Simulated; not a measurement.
Mc I, 115 electrons, occupied as [Rn] 5f14 6d10 7s2 7p3 (a chosen configuration; the ground configuration is not known). Method: Dirac Kohn-Sham, exchange-only PBE, spin-unpolarised, spherical densities, finite nucleus; open shells fill j = l - 1/2 first; Fermi nuclear charge, rms radius 6.1 fm (estimated from 0.836 A^(1/3) + 0.57 fm); computed with a radial shooting solver on a logarithmic mesh with Libxc functionals.

Normalised radial functions P(r) = r R(r) (large component), r in bohr:

r,5f7/2,7s1/2,7p1/2
0.0009955,0.0000,0.0656,0.0182
0.001382,0.0000,0.0736,0.0229
0.001934,0.0000,0.0798,0.0291
0.002685,0.0000,0.0822,0.0368
0.003727,0.0000,0.0779,0.0465
0.005173,0.0001,0.0633,0.0584
0.007239,0.0002,0.0343,0.0721
0.01005,0.0006,-0.0090,0.0845
0.01395,0.0020,-0.0613,0.0904
0.01937,0.0062,-0.1048,0.0801
0.02688,0.0183,-0.1084,0.0423
0.03762,0.0519,-0.0406,-0.0279
0.05222,0.1300,0.0809,-0.1012
0.0725,0.2862,0.1578,-0.1146
0.1006,0.5288,0.0626,-0.0123
0.1408,0.7660,-0.1591,0.1405
0.1955,0.7287,-0.1735,0.1228
0.2714,0.1804,0.1382,-0.1134
0.3767,-0.7187,0.2738,-0.2175
0.5272,-1.3405,-0.1411,0.0807
0.7318,-1.2217,-0.4270,0.3429
1.016,-0.6863,-0.0016,0.1022
1.41,-0.2416,0.6376,-0.4123
1.973,-0.0485,0.8072,-0.7002
2.74,-0.0053,0.5337,-0.6172
3.803,-0.0003,0.2158,-0.3686
5.279,0.0000,0.0516,-0.1530
7.387,0.0000,0.0060,-0.0397
10.26,0.0000,0.0003,-0.0059
14.24,0.0000,0.0000,-0.0004

5f7/2: eigenvalue -103.46 eV, 1 radial node at r = 0.291 bohr, <r> = 0.666 bohr, 90 % of the charge inside 0.996 bohr. 7s1/2: eigenvalue -15.816 eV, 6 radial nodes at r = 0.00946, 0.0423, 0.111, 0.239, 0.482, 1.02 bohr, <r> = 2.10 bohr, 90 % of the charge inside 3.04 bohr. 7p1/2: eigenvalue -6.588 eV, 5 radial nodes at r = 0.0334, 0.103, 0.236, 0.493, 1.09 bohr, <r> = 2.60 bohr, 90 % of the charge inside 3.92 bohr.

Cost: the run behind this needed 0.21 s on one thread (processor not recorded).
